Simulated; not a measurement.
Born–Oppenheimer molecular dynamics of AlBrF₂H₂ (6 atoms, charge 0, multiplicity 1). It starts at the highest image of a converged band, a first-order saddle point between two minima.

Level of theory: RKS r2SCANh/def2-SVP.

| Property | Result |
| --- | --- |
| ensemble | NVE (velocity Verlet) |
| time step | 0.5 fs |
| steps asked | 200 |
| starting velocities drawn for | 100 K |
| seed | 5877 |

Frames 5 fs apart, positions in Å, forces in eV/Å.

Velocities at 25.0 fs (Å/ps):

```
Al -0.81 1.23 0.81
Br -0.51 -0.34 -0.03
F 2.48 -0.43 -0.14
F 0.66 -0.19 -0.80
H 10.84 10.75 -13.02
H -7.47 -4.82 11.37
```

```xyz
6
Properties=species:S:1:pos:R:3:forces:R:3 time_fs=25.0 energy_less_start_eV=0.007 T=87
Al -0.596 -0.183 0.164 -0.14 0.15 -0.70
Br 1.952 -0.303 -0.281 0.31 -0.11 -0.03
F -1.203 -1.180 -1.023 0.04 0.19 0.20
F -0.772 -0.562 1.746 -0.11 -0.26 0.63
H 1.147 0.933 -0.368 0.04 0.09 0.00
H -0.378 1.383 -0.125 -0.14 -0.07 -0.11
6
Properties=species:S:1:pos:R:3:forces:R:3 time_fs=30.0 energy_less_start_eV=0.002 T=97
Al -0.601 -0.177 0.165 -0.24 -0.01 -0.53
Br 1.950 -0.305 -0.281 0.13 0.26 -0.09
F -1.190 -1.181 -1.023 0.03 0.12 0.14
F -0.769 -0.565 1.746 -0.09 -0.33 0.65
H 1.219 0.974 -0.430 0.26 -0.30 0.06
H -0.430 1.368 -0.087 -0.10 0.26 -0.23
6
Properties=species:S:1:pos:R:3:forces:R:3 time_fs=35.0 energy_less_start_eV=-0.040 T=177
Al -0.608 -0.170 0.161 -0.37 0.45 -0.01
Br 1.948 -0.306 -0.281 0.43 -0.39 0.01
F -1.177 -1.181 -1.020 -0.03 -0.09 -0.03
F -0.768 -0.572 1.754 0.00 -0.26 0.24
H 1.342 0.972 -0.482 0.05 0.41 -0.08
H -0.507 1.398 -0.100 -0.08 -0.13 -0.14
6
Properties=species:S:1:pos:R:3:forces:R:3 time_fs=40.0 energy_less_start_eV=-0.093 T=280
Al -0.618 -0.159 0.158 -0.43 0.53 0.50
Br 1.947 -0.308 -0.282 0.14 0.18 -0.06
F -1.165 -1.181 -1.018 -0.06 -0.27 -0.14
F -0.766 -0.582 1.765 0.09 -0.10 -0.27
H 1.490 1.034 -0.548 0.27 -0.15 0.00
H -0.601 1.405 -0.145 0.00 -0.20 -0.03
6
Properties=species:S:1:pos:R:3:forces:R:3 time_fs=45.0 energy_less_start_eV=-0.141 T=373
Al -0.632 -0.144 0.158 -0.52 0.03 0.67
Br 1.947 -0.309 -0.283 0.10 0.38 -0.08
F -1.153 -1.185 -1.018 -0.02 -0.30 -0.07
F -0.763 -0.593 1.773 0.15 0.03 -0.58
H 1.693 1.072 -0.615 0.23 -0.34 0.05
H -0.697 1.375 -0.198 0.06 0.20 0.02
6
Properties=species:S:1:pos:R:3:forces:R:3 time_fs=50.0 energy_less_start_eV=-0.175 T=439
Al -0.651 -0.129 0.164 -0.57 -0.01 0.28
Br 1.947 -0.310 -0.283 0.18 -0.25 0.09
F -1.141 -1.193 -1.019 0.09 -0.16 0.16
F -0.759 -0.604 1.774 0.16 0.10 -0.60
H 1.948 1.052 -0.676 0.03 0.23 -0.07
H -0.778 1.381 -0.244 0.11 0.10 0.15
6
Properties=species:S:1:pos:R:3:forces:R:3 time_fs=55.0 energy_less_start_eV=-0.166 T=420
Al -0.674 -0.113 0.173 -0.55 0.14 -0.32
Br 1.948 -0.311 -0.284 0.36 0.50 -0.17
F -1.128 -1.202 -1.017 0.17 0.05 0.39
F -0.752 -0.614 1.767 0.15 0.08 -0.39
H 2.207 1.044 -0.743 -0.23 -0.60 0.23
H -0.833 1.408 -0.256 0.11 -0.16 0.25
6
Properties=species:S:1:pos:R:3:forces:R:3 time_fs=60.0 energy_less_start_eV=-0.160 T=409
Al -0.703 -0.097 0.179 -0.44 -0.17 -0.57
Br 1.950 -0.311 -0.285 0.23 -0.43 0.13
F -1.113 -1.211 -1.011 0.19 0.21 0.47
F -0.744 -0.623 1.756 0.13 0.00 -0.11
H 2.419 0.936 -0.769 -0.14 0.26 -0.04
H -0.863 1.408 -0.211 0.03 0.13 0.13
6
Properties=species:S:1:pos:R:3:forces:R:3 time_fs=65.0 energy_less_start_eV=-0.138 T=366
Al -0.735 -0.082 0.180 -0.26 -0.15 -0.49
Br 1.953 -0.311 -0.286 0.37 -0.24 0.02
F -1.096 -1.218 -0.999 0.12 0.24 0.33
F -0.734 -0.632 1.743 0.11 -0.06 0.07
H 2.592 0.860 -0.795 -0.29 0.04 0.06
H -0.885 1.434 -0.137 -0.04 0.17 0.00
6
Properties=species:S:1:pos:R:3:forces:R:3 time_fs=70.0 energy_less_start_eV=-0.114 T=320
Al -0.770 -0.067 0.176 -0.07 0.36 -0.14
Br 1.956 -0.313 -0.286 0.43 -0.11 -0.04
F -1.077 -1.221 -0.982 0.00 0.13 0.04
F -0.723 -0.642 1.731 0.08 -0.06 0.07
H 2.696 0.801 -0.807 -0.39 -0.07 0.12
H -0.917 1.490 -0.059 -0.05 -0.25 -0.06
6
Properties=species:S:1:pos:R:3:forces:R:3 time_fs=75.0 energy_less_start_eV=-0.093 T=280
Al -0.805 -0.050 0.172 0.14 0.20 0.39
Br 1.961 -0.315 -0.287 -0.04 -0.68 0.25
F -1.058 -1.223 -0.966 -0.11 0.00 -0.25
F -0.710 -0.652 1.719 0.04 0.02 -0.03
H 2.725 0.746 -0.801 0.06 0.53 -0.17
H -0.962 1.500 0.002 -0.10 -0.07 -0.18
6
Properties=species:S:1:pos:R:3:forces:R:3 time_fs=80.0 energy_less_start_eV=-0.083 T=262
Al -0.839 -0.032 0.171 0.33 -0.25 0.62
Br 1.966 -0.319 -0.287 0.41 0.16 -0.12
F -1.041 -1.225 -0.952 -0.17 -0.01 -0.38
F -0.697 -0.662 1.707 0.00 0.13 -0.09
H 2.741 0.778 -0.816 -0.44 -0.25 0.20
H -1.030 1.495 0.022 -0.13 0.22 -0.23
```

Of the whole run (100 fs, mean temperature of the second half 316 K): The conserved energy stayed within 0.016 meV per atom of its start (net change 0.0093 meV per atom), so the integration is sound. The system heated up, since it started high on the potential surface and ran downhill. A run of 0.1 ps of so small a system gives no equilibrium averages. The orbitals stay closed-shell, which can raise the energy where a bond breaks towards radicals; this wasn't checked here.

Time of the run: 3.8 min on 2 threads of AMD EPYC 9R45 96-Core Processor (Zen 5), with other jobs on the host, peak memory 0.22 GiB.
